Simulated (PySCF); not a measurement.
A computed series M(NCS)3

Computed with PySCF 2.14.0, PBE, def2-SVP on the ligands, density fitting, scalar-relativistic core potentials, no spin-orbit coupling, vacuum. Each member is relaxed from one template within its symmetry. Distances are means of the shortest metal–ligand contacts, charges and spins Mulliken's; removal energies are rigid, with the ligand's formal charge and no counterpoise, so too large; for an anion taken off a cation in vacuum most of it is the attraction of opposite charges, and multiply charged cations can part far more cheaply with an electron moved from ligand to metal. lcecp potentials hold a fixed number of 4f electrons in the core, out of states, spins and gaps. Ligands: NCS thiocyanate bound by N.

```
metal      basis on the metal  point group  M–NCS (Å)  charge on M (e)  removal of one NCS (eV)  strongest infrared band, degenerate modes summed (cm⁻¹)    unstable modes (below −25 cm⁻¹)
   La  lcecp-1-SVP with ECP46          D3h      2.325             1.29                     7.51                                                     2000  0 (lowest -18 cm⁻¹, within noise)
   Gd  lcecp-1-SVP with ECP53          D3h      2.215             1.19                     7.91                                                     2006  0 (lowest -11 cm⁻¹, within noise)
```

**Question.** What does the calculation give for Nd, lcecp-1-SVP with ECP49?

**Answer.** point group: D3h, M–NCS (Å): 2.256, charge on M (e): 1.17, removal of one NCS (eV): 7.70, strongest infrared band, degenerate modes summed (cm⁻¹): 2003, unstable modes (below −25 cm⁻¹): 0 (lowest -17 cm⁻¹, within noise).
```xyz
10

Nd    0.0000    0.0000    0.0000
N     2.2560    0.0000    0.0000
C     3.4752    0.0000    0.0000
S     5.0635    0.0000    0.0000
N    -1.1280    1.9538    0.0000
C    -1.7376    3.0097    0.0000
S    -2.5317    4.3851    0.0000
N    -1.1280   -1.9538    0.0000
C    -1.7376   -3.0096    0.0000
S    -2.5318   -4.3851    0.0000
```

From La to Gd the M–NCS distance shrinks by 0.11 Å, the lanthanide contraction, and the energy to remove one NCS rises by 0.41 eV.

Members with unstable modes aren't minima as they stand: saddle points kept by symmetry or, where the modes are soft, flat surfaces and noise. One start shape was tried for each, so a minimum needn't be the lowest isomer.

Run times: 12 timed runs behind this (inputs of 10 atoms) took 2.2 s to 2.7 min of wall time each (median 32 s), on 4 threads of Arm Neoverse V1 or Arm Neoverse V2. The hosts were shared with other jobs.
